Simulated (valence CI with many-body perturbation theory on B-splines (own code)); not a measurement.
Level structure of No⁷⁰⁺

Method: valence CI with perturbative core correlation (CI+MBPT): four valence electrons over a frozen Dirac-Fock core [Ar] 3d10, a basis of 11 s, 11 p, 10 d, 8 f, 5 g, 2 h functions for each j, with the one-electron correlation potential Σ1 (screened to all orders), the two-electron term Σ2, the three-electron term Σ3, Breit, model QED; selected single and double excitations, second order for the rest, scaled by the run's own slope (own B-spline code, finite nucleus).

The last digits are not significant, and no measured levels were compared; by estimate large intervals hold to a few tenths of a per cent, small ones and those within an open d or f shell to about a per cent. Among the levels kept, up to 610 cm⁻¹ of a level comes from second order outside the variational space, and about a tenth of that is noise between levels of different J, which matters for small intervals.

Levels 136 to 171 of 171, with energies above the lowest level, (4s^2 4p1/2^2) J=0. "Leading %" is the weight of the configuration and term that name the level; weights of strongly mixed levels are sums over their largest components and can fall short. In the jj column 3d3/2^4 stands for four electrons in 3d with j = 3/2. Lifetimes count E1, E2, E3, M1 and M2 decay at the calculated energies, and are blank where another channel may lead or the interval is too uncertain; long ones can be off by a factor of two.

```csv
No.,Configuration,Term,J,E (eV),Leading %,Lifetime,g,Leading jj
136,4s 4p2 4f,3D°,1,1956.4,55,103 fs,0.792,4s 4p1/2 4p3/2 4f5/2 (84 %)
137,4s 4p2 4f,3H°,6,1958.3,63,1.73 ps,1.216,4s 4p1/2 4p3/2 4f7/2 (99 %)
138,4s 4p2 4f,3F°,2,1961.1,35,361 fs,1.003,4s 4p1/2 4p3/2 4f7/2 (80 %)
139,4s 4p2 4f,3F°,4,1962.6,56,672 fs,1.176,4s 4p1/2 4p3/2 4f7/2 (85 %)
140,4s 4p2 4f,3G°,5,1962.8,58,1.30 ps,1.176,4s 4p1/2 4p3/2 4f7/2 (85 %)
141,4s 4p2 4f,1F°,3,1964.3,27,87.7 fs,1.010,4s 4p1/2 4p3/2 4f5/2 (53 %)
142,4s 4p2 4f,3D°,3,1966.8,27,339 fs,1.093,4s 4p1/2 4p3/2 4f7/2 (84 %)
143,4s 4p2 4f,1D°,2,1973.2,43,573 fs,0.960,4s 4p1/2 4p3/2 4f7/2 (91 %)
144,4s 4p2 4f,1P°,1,1977.5,43,1.02 ps,0.886,4s 4p1/2 4p3/2 4f7/2 (91 %)
145,4s 4p2 4f,1G°,4,1979.8,36,143 fs,1.073,4s 4p1/2 4p3/2 4f7/2 (88 %)
146,4s 4p2 4f,3G°,5,1980.1,38,135 fs,1.087,4s 4p1/2 4p3/2 4f7/2 (94 %)
147,4s 4p2 4f,3D°,3,1980.6,41,115 fs,1.123,4s 4p1/2 4p3/2 4f7/2 (81 %)
148,4s 4p2 4f,3G°,4,1981.9,31,86.6 fs,1.157,4s 4p1/2 4p3/2 4f7/2 (96 %)
149,4p2 4d2,3F,2,1982.0,40,2.43 ps,0.769,4p1/2^2 4d3/2^2 (99 %)
150,4s 4p2 4f,3P°,2,1984.1,38,133 fs,1.236,4s 4p1/2 4p3/2 4f7/2 (92 %)
151,4s 4p2 4f,3F°,3,1988.1,37,91.3 fs,1.106,4s 4p1/2 4p3/2 4f7/2 (94 %)
152,4p2 4d2,3P,0,1997.2,59,2.29 ps,,4p1/2^2 4d3/2^2 (99 %)
153,4s2 4d 4f,3H°,4,2015.8,76,64.6 fs,0.841,4s^2 4d3/2 4f5/2 (92 %)
154,4s 4p 4d2,5D°,4,2016.9,29,268 fs,1.272,4s 4p1/2 4d5/2^2 (89 %)
155,4s2 4d 4f,3F°,2,2022.2,44,68.0 fs,0.917,4s^2 4d3/2 4f5/2 (75 %)
156,4s 4p 4d2,3P°,2,2023.4,14,162 fs,1.241,4s 4p1/2 4d5/2^2 (76 %)
157,4s 4p 4d2,3G°,5,2027.0,37,365 fs,1.197,4s 4p1/2 4d5/2^2 (92 %)
158,4s2 4d 4f,3G°,3,2031.5,66,61.9 fs,0.839,4s^2 4d3/2 4f5/2 (90 %)
159,4s 4p 4d2,3D°,3,2034.2,25,265 fs,1.194,4s 4p1/2 4d5/2^2 (90 %)
160,4p4,3P,1,2036.9,94,43.9 fs,1.469,4p1/2 4p3/2^3 (94 %)
161,4p4,1D,2,2037.7,60,55.0 fs,1.149,4p1/2 4p3/2^3 (88 %)
162,4s 4p 4d2,3P°,0,2038.2,75,366 fs,,4s 4p1/2 4d5/2^2 (98 %)
163,4s 4p 4d2,3G°,4,2041.4,27,299 fs,1.060,4s 4p1/2 4d5/2^2 (92 %)
164,4s2 4d 4f,3D°,1,2041.7,42,58.7 fs,0.878,4s^2 4d3/2 4f5/2 (91 %)
165,4s 4p 4d2,3F°,2,2041.7,26,321 fs,1.053,4s 4p1/2 4d5/2^2 (94 %)
166,4s 4p 4d2,3P°,1,2043.6,28,254 fs,1.157,4s 4p1/2 4d5/2^2 (92 %)
167,4s 4p 4d2,3D°,3,2044.0,33,247 fs,1.140,4s 4p1/2 4d5/2^2 (89 %)
168,4s 4p 4d2,3P°,1,2051.1,47,327 fs,1.289,4s 4p1/2 4d5/2^2 (96 %)
169,4s2 4d 4f,3G°,4,2056.7,34,60.2 fs,1.064,4s^2 4d3/2 4f7/2 (92 %)
170,4s2 4d 4f,3F°,3,2062.0,47,58.1 fs,1.141,4s^2 4d3/2 4f7/2 (90 %)
171,4s2 4d 4f,3H°,5,2062.6,65,69.6 fs,1.036,4s^2 4d3/2 4f7/2 (90 %)
```

Where two levels of one J and parity lie close, their mixing, g and order are uncertain.

The calculation behind this needed 2.7 min on one thread of Arm Neoverse V1. The host was shared with other jobs, which can slow a run.
